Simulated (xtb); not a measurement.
C$_{2}$H$_{9}$AlOSi (SMILES [CH3][Al]([CH3])[O][SiH3]), singlet, at a GFN2-xTB geometry (such geometries of metal compounds can be far from the true shape), atoms displaced at random by about 0.06 Å a coordinate; xtb with GFN2-xTB.

A correct input:

xtb was given this input:
```
$ xtb mol.xyz --gfn 2 --chrg 0 --uhf 0 --ohess --json

# file mol.xyz
14

Al    -0.01134832     0.86125736     0.48998430
C      1.75807695     1.84182045    -0.10743387
H      2.68401003     1.30482643     0.00407610
H      1.85931150     2.69724937     0.55251553
H      1.62541278     2.18869809    -1.10885541
C     -1.16701382     1.12824479     2.10874084
H     -1.05812579     0.29549323     2.75737031
H     -2.19173791     1.20803615     1.68199616
H     -0.90415119     1.96134365     2.61236408
O     -0.20590468    -0.62597896    -0.26423857
Si    -0.38134446    -1.86876520    -1.24774956
H     -1.59777345    -2.46888741    -0.74528685
H      0.86582805    -2.71086610    -1.10326587
H     -0.60966472    -1.57371767    -2.62678200
```

It converges to -15.83216 Eh.

Edit:
```diff
-$ xtb mol.xyz --gfn 2 --chrg 0 --uhf 0 --ohess --json
+$ xtb mol.xyz --gfn 3 --chrg 0 --uhf 0 --ohess --json
```

Question: What happens when this is run?

Answer: --gfn 3 names no method. The program accepts it and gives the same energy as the correct input, -15.83216 Eh, so here the slip does no harm.

Edit:
```diff
-$ xtb mol.xyz --gfn 2 --chrg 0 --uhf 0 --ohess --json
+$ xtb mol.xyz --gfn 2 --chrg 0 --uhf 0 --ohess --solvent --json
```

Question: What happens when this is run?

Answer: An option is misspelt. The program ignores the option; the run is otherwise unchanged.

Edit:
```diff
-$ xtb mol.xyz --gfn 2 --chrg 0 --uhf 0 --ohess --json
+$ xtb mol.xyz --gfn 2 --chrg 0 --uhf 0 --hess --json
```

Question: What does the program do after this edit?

Answer: --hess was run on a geometry that wasn't optimised. The run ends without an error, but with the wrong result: -15.81349 Eh against -15.83216 Eh for the correct input (11.72 kcal/mol). Signs: gap 3.51 eV in place of 4.15 eV; gradient norm 0.117 Eh/bohr in place of 0.001 Eh/bohr.
